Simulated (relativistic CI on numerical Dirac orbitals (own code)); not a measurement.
## Radial parameters of Rf49+

These numbers are calculated, not measured: Dirac-Coulomb-Breit CI, KLI orbitals optimised for each configuration, a model potential for QED, unscaled Slater integrals (own radial code, finite nucleus).

Slater integrals F^k, G^k are unscaled and averaged over j, outside the closed core [Ar] 3d10; ζ comes from projecting the Hamiltonian with its Breit term on Σ l·s of the shell.

- 4s²4p⁶4d¹⁰4f⁹: F^2(4f,4f) = 405430, F^4(4f,4f) = 265480, F^6(4f,4f) = 194540, ζ(4f) = 61301 cm⁻¹; <r>(4f) = 0.2614, <r^2>(4f) = 0.07779 (bohr units).
- 4s²4p⁶4d⁹4f¹⁰: ζ(4d) = 294560, F^2(4f,4f) = 404890, F^4(4f,4f) = 265100, F^6(4f,4f) = 194260, F^2(4d,4f) = 358420, F^4(4d,4f) = 232510, G^1(4d,4f) = 363620, G^3(4d,4f) = 251480, G^5(4d,4f) = 184970, ζ(4f) = 60943 cm⁻¹; <r>(4d) = 0.2803, <r^2>(4d) = 0.09008, <r>(4f) = 0.2617, <r^2>(4f) = 0.07797 (bohr units).
- 4s²4p⁵4d¹⁰4f¹⁰: ζ(4p) = 2.7463e+06, F^2(4f,4f) = 404950, F^4(4f,4f) = 265140, F^6(4f,4f) = 194290, F^2(4p,4f) = 368080, G^2(4p,4f) = 293460, G^4(4p,4f) = 214590, ζ(4f) = 60816 cm⁻¹; <r>(4p) = 0.2734, <r^2>(4p) = 0.08521, <r>(4f) = 0.2617, <r^2>(4f) = 0.07795 (bohr units).

Averages of the first 8 configurations, taken without configuration mixing, which lowers the lowest level and can move excited configurations by several eV; other configurations of the list can lie among them:

| Configuration | Parity | States | Average energy above the lowest level (eV) |
| --- | --- | --- | --- |
| 4s²4p⁶4d¹⁰4f⁹ | odd | 2002 | 71.9 |
| 4s²4p⁶4d⁹4f¹⁰ | even | 10010 | 535.2 |
| 4s²4p⁵4d¹⁰4f¹⁰ | odd | 6006 | 1090.1 |
| 4s²4p⁶4d¹⁰4f⁷5s² | odd | 3432 | 974.5 |
| 4s4p⁶4d¹⁰4f¹⁰ | even | 2002 | 1644.2 |
| 4p⁶4d¹⁰4f¹¹ | odd | 364 | 3220.8 |
| 4p⁶4d¹⁰4f¹⁰5s | even | 2002 | 3665.8 |
| 4p⁶4d¹⁰4f⁹5s² | odd | 2002 | 4127.5 |

Time and hardware: the run behind this took 1.5 s of wall time on one thread (processor not recorded).
